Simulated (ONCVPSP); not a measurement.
# Cutoff test, mendelevium, ONCV

- Element: Md
- Generator: ONCVPSP 4.0.1
- Type: optimised norm-conserving Vanderbilt (ONCV)
- Functional: PBE
- Relativity: fully relativistic
- Frozen core: [Xe] 4f14 5d10 5f12
- Valence charge: 11
- Reference configuration: 6s2 6p6 6d1 7s1.5 7p0.5
- Partial waves: 6s+7s: rc 2.30 bohr, ncon 4, nbas 7, qcut 4.7 1/bohr, 2 projectors; 6p+7p: rc 2.30 bohr, ncon 4, nbas 7, qcut 6.8 1/bohr, 2 projectors; 6d: rc 3.75 bohr, ncon 4, nbas 8, qcut 3.7 1/bohr, 1 projector
- Local potential: polynomial inside 1.85 bohr (lpopt 3, dvloc0 0 Ha)
- Core correction: Teter function, fcfact 1.75, rcfact 1.2

Open shells are filled in proportion to 2j + 1.

Problem. For each optimised wave give the share of its norm inside rc, the residual kinetic energy above qcut (Ha) and the cutoffs (Ha) for errors of 10, 1, 0.1 and 0.01 mHa per electron.

Solution.

```csv
wave,norm inside rc,residual KE,10 mHa,1 mHa,0.1 mHa,0.01 mHa
6s,0.988,1.8e-05,3.5,5.4,9.2,15.5
7s,0.137,1.0e-04,3.1,7.9,11.5,29.0
6p j=3/2,0.883,8.1e-08,5.4,12.5,15.8,18.3
7p j=3/2,0.024,1.1e-08,3.0,5.6,13.1,16.6
6p j=1/2,0.965,4.0e-08,7.3,9.3,11.0,12.5
7p j=1/2,0.044,4.1e-08,4.9,7.0,9.3,16.4
6d j=5/2,0.701,4.2e-06,3.6,4.8,5.7,7.0
6d j=3/2,0.779,7.2e-06,3.9,5.0,5.9,7.4
```

The occupied waves need 13 Ha and 16 Ha for 1 and 0.1 mHa.

The ONCVPSP run behind this took 9.6 s of wall time on one thread (processor not recorded).
